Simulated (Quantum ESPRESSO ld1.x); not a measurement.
Pu3+, 91 electrons, occupied as [Rn] 5f5.

All-electron calculation, Dirac Kohn-Sham, revPBE, spin-unpolarised, spherical densities, point nucleus; open shells are shared between the two j in proportion to 2j + 1. Program: ld1.x of Quantum ESPRESSO 7.5.

Energy parts (eV):
part                    energy
total                  -807937
kinetic                1004124
electron-nucleus      -2096479
Hartree                 297975
exchange-correlation    -13558

Orbitals (lengths in bohr, moments of r in powers of bohr; r(max) is where P^2 peaks):
orbital	occ.	eigenvalue (eV)	r(max)	<1/r>
1s1/2	2	-122133	0.0078	128.1
2s1/2	2	-23016.3	0.047	32.51
2p1/2	2	-22200.9	0.034	32.37
2p3/2	4	-17936.1	0.043	23.36
3s1/2	2	-5869.21	0.132	11.79
3p1/2	2	-5500.37	0.123	11.67
3p3/2	4	-4511.98	0.141	9.287
3d3/2	4	-3936.56	0.108	9.191
3d5/2	6	-3738.63	0.113	8.722
4s1/2	2	-1533.47	0.294	5.052
4p1/2	2	-1366.55	0.292	4.934
4p3/2	4	-1106.06	0.327	4.116
4d3/2	4	-842.889	0.314	3.938
4d5/2	6	-795.353	0.324	3.774
4f5/2	6	-449.162	0.274	3.515
4f7/2	8	-436.542	0.278	3.453
5s1/2	2	-363.321	0.609	2.255
5p1/2	2	-297.577	0.624	2.141
5p3/2	4	-234.324	0.698	1.836
5d3/2	4	-138.478	0.750	1.615
5d5/2	6	-129.050	0.775	1.552
6s1/2	2	-74.9506	1.29	0.9535
6p1/2	2	-55.6100	1.40	0.8487
6p3/2	4	-44.9829	1.59	0.7258
5f5/2	2.14286	-28.7009	0.969	1.036
5f7/2	2.85714	-27.5641	0.993	1.010

The highest occupied level is 5f7/2 at -27.564 eV. For comparison, the ionisation energy in NIST's Atomic Spectra Database is 35.0 eV (semi-empirical). In exact Kohn-Sham theory the highest level is minus the ionisation energy, but local and semilocal functionals leave it too shallow, through self-interaction and a potential that decays too fast; potentials with the right tail come closer. Summed over all electrons, <r^2> = 51.26 bohr^2, which gives a Langevin (diamagnetic) susceptibility term of -40.6 x 10^-6 cm^3/mol.

Beside tabulated values, note that spin-unpolarised runs miss the spin-polarisation part of the exchange energy of open shells.

Time and hardware: the calculation behind this took 1.7 s on one thread (processor not recorded).
